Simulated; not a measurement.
The tungsten ion W+, 73 electrons, occupied as [Kr] 4d10 4f14 5s2 5p5.75 5d4 6s1 5f0.25 (fractional occupations, a model configuration).

Method: Dirac Kohn-Sham, PBE, spin-unpolarised, spherical densities, point nucleus; open shells fill j = l - 1/2 first; computed with a radial shooting solver on a logarithmic mesh with Libxc functionals.

Energy parts (hartree):
total: -16165.1809
kinetic: 18217.4673
electron-nucleus: -40358.3370
Hartree: 6300.4871
exchange-correlation: -324.7983

Orbitals (lengths in bohr, moments of r in powers of bohr; r(max) is where P^2 peaks):
| orbital | occ. | eigenvalue (hartree) | <r> | <r^2> | <r^4> | r(max) |
|---|---|---|---|---|---|---|
| 1s1/2 | 2 | -2550.763 | 0.01834 | 0.0004628 | 5.815e-07 | 0.01145 |
| 2s1/2 | 2 | -440.2396 | 0.07693 | 0.007060 | 0.00008703 | 0.06586 |
| 2p1/2 | 2 | -420.9577 | 0.06365 | 0.005042 | 0.00005245 | 0.04896 |
| 2p3/2 | 4 | -371.2395 | 0.07161 | 0.006243 | 0.00007642 | 0.05580 |
| 3s1/2 | 2 | -101.6570 | 0.2005 | 0.04612 | 0.003217 | 0.1855 |
| 3p1/2 | 2 | -93.08046 | 0.1906 | 0.04232 | 0.002840 | 0.1737 |
| 3p3/2 | 4 | -82.32942 | 0.2053 | 0.04891 | 0.003753 | 0.1877 |
| 3d3/2 | 4 | -67.91023 | 0.1797 | 0.03792 | 0.002549 | 0.1471 |
| 3d5/2 | 6 | -65.57263 | 0.1842 | 0.03973 | 0.002775 | 0.1510 |
| 4s1/2 | 2 | -21.25431 | 0.4494 | 0.2282 | 0.07568 | 0.4211 |
| 4p1/2 | 2 | -17.69888 | 0.4546 | 0.2355 | 0.08278 | 0.4209 |
| 4p3/2 | 4 | -15.20760 | 0.4878 | 0.2708 | 0.1095 | 0.4504 |
| 4d3/2 | 4 | -9.37395 | 0.5047 | 0.2955 | 0.1411 | 0.4471 |
| 4d5/2 | 6 | -8.91498 | 0.5161 | 0.3088 | 0.1541 | 0.4565 |
| 4f5/2 | 6 | -1.61874 | 0.6025 | 0.4557 | 0.4931 | 0.4262 |
| 4f7/2 | 8 | -1.53647 | 0.6122 | 0.4713 | 0.5317 | 0.4312 |
| 5s1/2 | 2 | -3.25181 | 1.067 | 1.280 | 2.417 | 0.9632 |
| 5p1/2 | 2 | -2.19924 | 1.176 | 1.566 | 3.767 | 1.033 |
| 5p3/2 | 3.75 | -1.83720 | 1.279 | 1.855 | 5.316 | 1.117 |
| 5d3/2 | 4 | -0.51213 | 1.885 | 4.219 | 33.40 | 1.451 |
| 5d5/2 | 0 | -0.48236 | 1.952 | 4.529 | 38.63 | 1.496 |
| 5f5/2 | 0.25 | -0.06434 | 11.25 | 140.8 | 28780 | 10.69 |
| 5f7/2 | 0 | -0.06434 | 11.25 | 140.9 | 28800 | 10.69 |
| 6s1/2 | 1 | -0.49427 | 2.904 | 9.502 | 136.8 | 2.534 |
| 6p1/2 | 0 | -0.30967 | 3.600 | 14.70 | 338.8 | 3.071 |
| 6p3/2 | 0 | -0.27787 | 3.903 | 17.27 | 465.2 | 3.341 |
| 7s1/2 | 0 | -0.14935 | 7.330 | 60.29 | 5262 | 6.506 |

The highest occupied level is 5f5/2 at -1.751 eV. The configuration is held as typed, so some empty levels lie below it. The density falls to 0.001 e/bohr^3 at r = 4.23 bohr. Summed over all electrons, <r^2> = 86.59 bohr^2, which gives a Langevin (diamagnetic) susceptibility term of -68.6 x 10^-6 cm^3/mol.

The run behind this took 0.32 s (wall time) on one thread (processor not recorded).
